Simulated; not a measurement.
CH8OSi3, SMILES `[SiH3][SiH]1OC[SiH2]1`. The species carries charge 0 and has multiplicity 1.

```xyz
13

Si    1.930   -1.499   -0.313
Si   -0.109   -0.716    0.535
O    -1.284   -0.527   -0.650
C    -1.666    0.866   -0.641
Si   -0.517    1.564    0.740
H     2.925   -1.531    0.795
H     2.427   -0.585   -1.376
H     1.803   -2.870   -0.878
H    -0.564   -1.625    1.629
H    -2.733    0.952   -0.415
H    -1.493    1.301   -1.630
H    -1.216    2.122    1.930
H     0.498    2.547    0.274
```

Q: What are the harmonic wavenumbers in cm⁻¹ at PBE0-D4/def2-TZVP (finite differences of forces, unscaled)? (Best estimate.)

A: Computed: 52, 94, 101, 155, 343, 404, 432, 457, 479, 512, 558, 643, 685, 739, 771, 810, 829, 877, 931, 938, 940, 1018, 1204, 1261, 1472, 2177, 2208, 2213, 2220, 2223, 2226, 3046, 3096.

Q: Is this a minimum?

A: Yes, all 33 modes are real.

Q: Give the ideal-gas thermochemistry at 298.15 K and 1 bar (rigid rotor, harmonic oscillator; point group C1, symmetry number 1).

A: Zero-point energy 216.0 kJ/mol; H(298) − E = 240.8 kJ/mol; entropy 379.5 J/(mol·K), of which translation 168.6, rotation 117.6, vibration 93.3; G(298) − E = 127.6 kJ/mol. Modes under 100 cm⁻¹ are hindered rotations or soft bends, so the harmonic entropy is rough.

Wall times of runs on this molecule (13 atoms): PBE0-D4/def2-TZVP relaxation, 49 s; PBE0-D4/def2-TZVP vibrational analysis, 2.5 min. They ran on 4 threads of Arm Neoverse V1 (where recorded). Some hosts were shared, so the times are rough. The program was a development build.
